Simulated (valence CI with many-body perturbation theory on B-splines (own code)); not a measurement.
Fr4+: key properties

Computed by relativistic CI+MBPT: five valence electrons over a frozen Dirac-Fock core [Xe] 4f14 5d10, radial functions for each j: 9 s, 9 p, 8 d, 6 f, 3 g, 1 h, with the one-electron correlation potential Σ1, the two-electron term Σ2, the three-electron term Σ3, Breit, model QED; selected CI, second order for the rest, scaled by the run's own slope (own B-spline code, finite nucleus).

No measured levels were compared; by estimate levels hold to about 250 cm⁻¹ or 0.2 % of their energy and the worst to 1 %, as in measured heavy ions of charge 2 to 7; those with d or f electrons hold less well. Among the levels kept, up to 1200 cm⁻¹ of a level comes from second order outside the variational space, and about a tenth of that is noise between levels of different J, which matters for small intervals.

Levels are named by their leading jj configuration (3d3/2^4 stands for four electrons in 3d with j = 3/2), which in mixed levels can hold well under half, so a name can repeat and another be missing.

Rates and lifetimes use the calculated energies. Strong lines usually hold to 10 to 20 %, long lifetimes can be off by a factor of two.

Problem. What is the ground level?

Solution. (6s^2 6p1/2^2 6p3/2) J=3/2, composition 38 % 6s²6p³ ²P° + 37 % 6s²6p³ ⁴S° + 22 % 6s²6p³ ²D°, g = 1.463.

Problem. How well does LS coupling describe the low levels?

Solution. Among the lowest 20 levels the leading LS term, summed over configurations, holds 52 % on average. For single configurations the figures are 46 % in LS and 78 % in jj coupling. Terms mix most in the J = 7/2 level at 163370 cm⁻¹, where the leading one holds 24 %.

Problem. Where does the other parity begin?

Solution. At (6s^2 6p1/2^2 6d3/2) J=3/2, 140120 cm⁻¹.

Problem. What are the static dipole polarisabilities of the lowest levels?

Solution. (6s^2 6p1/2^2 6p3/2) J=3/2 7.62 (tensor -0.15); (6s^2 6p1/2 6p3/2^2) J=3/2 8.39; (6s^2 6p1/2 6p3/2^2) J=5/2 8.44; (6s^2 6p1/2 6p3/2^2) J=1/2 8.53 bohr³, of which the core gives 1.26.

Problem. What is the ionisation energy?

Solution. 51.013 eV; NIST lists 50 ± 1.9 eV (theoretical).

Problem. Among levels below 209110 cm⁻¹, which E1 lines absorb most strongly from the ground level?

Solution. to (6s^2 6p1/2 6p3/2 6d3/2) J=5/2 at 50.92 nm, f = 1.05; to (6s^2 6p1/2 6p3/2 7s) J=3/2 at 49.33 nm, f = 0.564; to (6s^2 6p1/2 6p3/2 6d3/2) J=3/2 at 49.55 nm, f = 0.553.

The calculation behind this took 5 min on one thread of Arm Neoverse V1. The host was shared with other jobs.
